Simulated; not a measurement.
Sb, configuration [Kr] 4d9.75 5s2 5p3.25 (fractional occupations, a model configuration).

All-electron calculation, scalar-relativistic Kohn-Sham, XLYP, spin-polarised, spherical densities, point nucleus; open shells are filled with parallel spins first (spin-orbit coupling, left out, can overturn this in heavy ions). Program: a radial shooting solver on a logarithmic mesh with Libxc functionals.

Energy parts (eV):
part                       energy
total                 -176395.735
kinetic                184504.448
electron-nucleus      -426516.530
Hartree                 70276.309
exchange-correlation    -4659.963

Orbitals (lengths in bohr, moments of r in powers of bohr; <r^-3> diverges for s and p1/2):
| orbital | occ. | eigenvalue (eV) | <r> | <r^-3> | <r^4> | <1/r> |
|---|---|---|---|---|---|---|
| 1s up | 1 | -30314.93 | 0.02842 | - | 3.123e-06 | 54.33 |
| 1s down | 1 | -30314.87 | 0.02842 | - | 3.123e-06 | 54.33 |
| 2s up | 1 | -4614.594 | 0.1226 | - | 0.0005395 | 12.42 |
| 2s down | 1 | -4614.497 | 0.1226 | - | 0.0005395 | 12.42 |
| 2p up | 3 | -4143.111 | 0.1071 | 5039 | 0.0003887 | 11.92 |
| 2p down | 3 | -4143.007 | 0.1071 | 5039 | 0.0003887 | 11.92 |
| 3s up | 1 | -905.8299 | 0.3306 | - | 0.02379 | 4.422 |
| 3s down | 1 | -905.7421 | 0.3306 | - | 0.02378 | 4.422 |
| 3p up | 3 | -752.1872 | 0.3288 | 943.1 | 0.02510 | 4.209 |
| 3p down | 3 | -752.0871 | 0.3288 | 943.1 | 0.02509 | 4.209 |
| 3d up | 5 | -517.7029 | 0.3054 | 129.9 | 0.02251 | 3.977 |
| 3d down | 5 | -517.5833 | 0.3054 | 129.9 | 0.02250 | 3.977 |
| 4s up | 1 | -150.3219 | 0.7897 | - | 0.7380 | 1.762 |
| 4s down | 1 | -149.9544 | 0.7896 | - | 0.7371 | 1.762 |
| 4p up | 3 | -103.1998 | 0.8508 | 175.8 | 1.054 | 1.605 |
| 4p down | 3 | -102.8302 | 0.8505 | 175.8 | 1.050 | 1.605 |
| 4d up | 5 | -34.7891 | 1.027 | 17.14 | 2.797 | 1.299 |
| 4d down | 4.75 | -34.3394 | 1.022 | 17.23 | 2.716 | 1.302 |
| 5s up | 1 | -13.6848 | 2.198 | - | 47.56 | 0.5888 |
| 5s down | 1 | -12.3024 | 2.199 | - | 49.29 | 0.5921 |
| 5p up | 3 | -5.4368 | 2.835 | 13.24 | 151.5 | 0.4533 |
| 5p down | 0.25 | -4.1297 | 2.975 | 12.45 | 202.4 | 0.4379 |

The highest occupied level is 5p down at -4.130 eV. Summed over all electrons, <r^2> = 62.31 bohr^2, which gives a Langevin (diamagnetic) susceptibility term of -49.3 x 10^-6 cm^3/mol. The density falls to 0.001 e/bohr^3 at r = 4.68 bohr.

Run time: the run behind this took 0.25 s of wall time on one thread (processor not recorded).
